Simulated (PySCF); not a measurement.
HIn, charge -1, doublet, geometry from GFN2-xTB (such geometries of metal compounds can be far from the true shape) (a state made from the parent by changing its charge; the spin is typed, not shown lowest) (core potentials on In).

Here is a job for PySCF.
```python
from pyscf import gto, scf, dft, solvent

mol = gto.M(
    atom='''
In   -0.00000000   -0.00000000   -0.03576299
H     0.00000000    0.00000000    1.75238651
''',
    basis='def2-svpd',
    ecp={'In': 'def2-svpd'},
    charge=-1,
    spin=1,
    verbose=4,
)

mf = dft.UKS(mol)
mf.xc = 'pbe'
mf = mf.ddCOSMO()
mf.with_solvent.eps = 4.7113
mf.kernel()
```

Q: Give the Mulliken (on the basis functions themselves) charges in atom order at the level PBE/def2-SVPD, ddCOSMO(chloroform) run with PySCF.

A: In1 -0.92, H2 -0.08

Q: Estimate the total energy that PBE/def2-SVPD, ddCOSMO(chloroform) returns for this input.

A: -190.7759 Eh

Q: Predict the number of basis functions from PBE/def2-SVPD, ddCOSMO(chloroform).

A: 40

Q: What is the computed HOMO energy (PBE/def2-SVPD, ddCOSMO(chloroform))?

A: -1.30 eV

Q: Give the <S^2> at the level PBE/def2-SVPD, ddCOSMO(chloroform).

A: 0.753

Q: Give the nuclear repulsion energy at the level PBE/def2-SVPD, ddCOSMO(chloroform).

A: 6.2146 Eh

These values belong to the state on which the SCF converged, which isn't shown to be the lowest.
